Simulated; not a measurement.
Ideal-gas functions of `[CH3][Zr]([OH])([Cl])[I]` at 800 K and 1 bar, from a frequency run at PBE0-D4/def2-TZVP.

Molar mass 285.62 g/mol, point group C1 (symmetry number 1), electronic degeneracy 1, moments of inertia 269.253, 805.229, 892.797 u Å². Harmonic wavenumbers (cm⁻¹, unscaled): 71, 94, 102, 116, 127, 153, 233, 255, 295, 393, 483, 513, 533, 749, 1169, 1405, 1407, 3016, 3108, 3109, 3981.

Use S(trans) = R[1.5 ln M + 2.5 ln T − 1.1517]; rotational temperatures θ = 24.2544 K / I; S(rot) = R[ln(√π/σ · √(T³/θAθBθC)) + 1.5]; for each mode x = 1.438777 ν̃/T, S = R[x/(eˣ − 1) − ln(1 − e⁻ˣ)] and H = RT x/(eˣ − 1); 1 cm⁻¹ = 0.0119627 kJ/mol; R = 8.31446 J/(mol·K).

**Question.** By hand: the entropy, in J/(mol·K).

**Answer.** Translation 199.9. Rotation: θ = 0.0901, 0.0301, 0.0272 K, giving 140.2. Vibration, mode by mode: 25.43, 23.10, 22.43, 21.36, 20.61, 19.07, 15.61, 14.87, 13.68, 11.37, 9.74, 9.27, 8.98, 6.44, 3.52, 2.52, 2.51, 0.24, 0.21, 0.21, 0.05, in all 231.2. Electronic 0.0. Sum 571.3 J/(mol·K).

**Question.** By hand: H − E and G − E in kJ/mol, counted from the electronic energy.

**Answer.** Zero-point energy ½ × 21312 × 0.0119627 = 127.5; thermal vibration 77.0; translation, rotation and pV give 4 RT = 26.6. H − E = 231.1 kJ/mol, and G − E = 231.1 − 800 × 571.3/1000 = -225.9 kJ/mol.

Vibration gives 40 % of the entropy, 112.9 J/(mol·K) of it from the modes under 150 cm⁻¹: soft modes count most, and the harmonic formula is weakest for them. The sum counts one conformer and one mirror image; others add a mixing term.

Wall-clock times of runs on this molecule (9 atoms): PBE0-D4/def2-TZVP relaxation, 65 s; PBE0-D4/def2-TZVP vibrational analysis, 3.4 min. They ran on 4 threads of Arm Neoverse V1. The hosts were shared, so the times are rough. The program was a development build.
